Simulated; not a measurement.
Correlation energies from several functionals, in hartree. Species: Pb71+ [Ne] 3s1; Ag [Kr] 4d10 5s1; Lr99+ [He] 2s2. All-electron calculation, non-relativistic Kohn-Sham, exchange-only PBE, spin-polarised, spherical densities, point nucleus. Program: a radial shooting solver on a logarithmic mesh with Libxc functionals. Every spin shell is full or empty, so the densities are truly spherical. Functionals are evaluated on that one density, not self-consistently.

| functional | Pb71+ | Ag | Lr99+ |
|---|---|---|---|
| PW92 | -1.5370 | -4.4384 | -0.60935 |
| PBE | -0.46743 | -2.4693 | -0.11330 |
| LYP | -0.56766 | -2.3630 | -0.14510 |
| P86 | -1.0072 | -2.7987 | -0.50992 |
| OP (B88) | -0.54321 | -2.2922 | -0.17646 |
| TPSS | -0.46968 | -2.4703 | -0.11577 |
| r2SCAN | -0.48240 | -2.4877 | -0.12518 |
| B95 | -0.82846 | -2.9923 | -0.26553 |
| Tao-Mo | -0.43182 | -2.3831 | -0.092142 |

Run times: 3 timed runs behind this needed 0.04 to 0.16 s of wall time each, on one thread (processor not recorded).
